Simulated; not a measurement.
A set of 12 reactions (group exchange), with CCSD(T)/CBS values in kJ/mol:

| reaction | ΔE |
| --- | --- |
| `F[SiH](F)[GeH3]` + BH₃ → `B[SiH](F)F` + GeH₄ | 30.0 |
| `[CH3][Al]([OH])[SeH]` + `C=CCN` → `C=CC(N)[SeH]` + `[CH3][AlH][OH]` | 155.0 |
| `CSC#[C][AlH2]` + `[OH][AlH2]` → `[OH][AlH][AlH2]` + `C#CSC` | 73.8 |
| `FBO[SiH3]` + `C#CC(=O)S` → `O=C(S)BF` + `C#CO[SiH3]` | 237.0 |
| `[CH3][GeH2][TeH]` + `BCl` → `ClB[TeH]` + `[CH3][GeH3]` | 6.2 |
| `NC(S)[SiH2]Cl` + SiH₄ → `NC([SiH3])S` + `[SiH3]Cl` | 4.9 |
| `C[SiH2]C(F)Cl` + `C=CC` → `C=CCC(F)Cl` + `C[SiH3]` | 6.3 |
| `O=C[SeH]` + `NC[SiH3]` → `NC([SiH3])[SeH]` + `C=O` | 39.5 |
| `CB(N)O` + `NCOCO` → `NCB(N)O` + `COCO` | 16.6 |
| `F[SiH](F)[S][GeH3]` + `[F][GaH][Cl]` → `[F][Ga]([Cl])[GeH3]` + `F[SiH](F)S` | 4.5 |
| `O=CB[TeH]` + CH₄ → `CBC=O` + H₂Te | 81.6 |
| `O=C[SeH]` + `CC[SiH2]C` → `C[SiH2][Se]C=O` + `CC` | -76.3 |

Calculated with an electronic-structure code (gas phase, PBE0-D4/def2-TZVP geometries, no zero-point term in ΔE). CCSD(T)/CBS is the MP2 limit (def2-TZVPP, def2-QZVPP) plus CCSD(T) − MP2 in def2-TZVPP, frozen cores. This one scheme is used for every species. DFT in def2-TZVPP. B3LYP here is the variant with VWN-RPA as its local correlation; programs differ in this. def2 core potentials past Kr. For Ga, Ge, Se, Te outer-core shells are correlated without core-valence functions, which leaves a few kJ/mol of doubt a bond. Scalar relativity is left out up to krypton. One conformer a species, not always the lowest.

Question: Give the mean, mean absolute and largest difference (level minus CCSD(T)/CBS, kJ/mol) for: PBE-D4, r2SCAN-D4, B3LYP-D4, ωB97M-V, B2PLYP, r2SCAN, PBE0, HF/def2-TZVPP, MP2/def2-TZVPP, SCS-MP2/def2-TZVPP, CCSD/def2-TZVPP, HF/def2-QZVPP, MP2/CBS(def2), CCSD/CBS(def2). (Estimate.)

Answer: Computed: 
```
             level  mean  mean absolute  largest
            PBE-D4  -1.5            6.5     18.7
         r2SCAN-D4   2.3            4.2     21.0
          B3LYP-D4   0.6            4.2     10.9
           ωB97M-V   0.6            4.0    -13.0
            B2PLYP   1.1            2.7     12.1
            r2SCAN   2.2            4.4     22.3
              PBE0  -1.1            4.8     16.3
     HF/def2-TZVPP   1.6            8.5    -23.6
    MP2/def2-TZVPP   2.1            3.9     12.6
SCS-MP2/def2-TZVPP   1.0            3.4      9.6
   CCSD/def2-TZVPP  -0.8            2.3     -8.1
     HF/def2-QZVPP   1.7            8.7    -24.1
     MP2/CBS(def2)   2.8            4.1     12.1
    CCSD/CBS(def2)  -0.2            1.8     -5.7
```

The largest T1 diagnostic in the set is 0.017, for `O=C(S)BF` (customary mark 0.02).

CCSD(T)/CBS is a level of theory with its own doubt, and the functionals carry their triple-zeta basis error, so these figures describe this set and don't rank the functionals.

Wall times of runs on species here (3 to 14 atoms): PBE-D4/def2-TZVPP single point (47 runs), 0.3 to 5.5 s each; B3LYP-D4/def2-TZVPP single point (47 runs), 0.35 to 9 s each; B97M-V/def2-TZVPP single point (37 runs), 0.9 to 18 s each; MP2/def2-QZVPP single point (34 runs), 7.5 to 47 s each; PBE0-D4/def2-TZVP relaxation (47 runs), 0.85 s to 5.3 min each; PBE0-D4/def2-TZVP vibrational analysis (37 runs), 1.5 s to 5.1 min each. They ran on 2 to 4 threads of various AMD EPYC, Arm Neoverse and Intel Xeon processors (where recorded). Some hosts were shared with other jobs. The program was a development build.
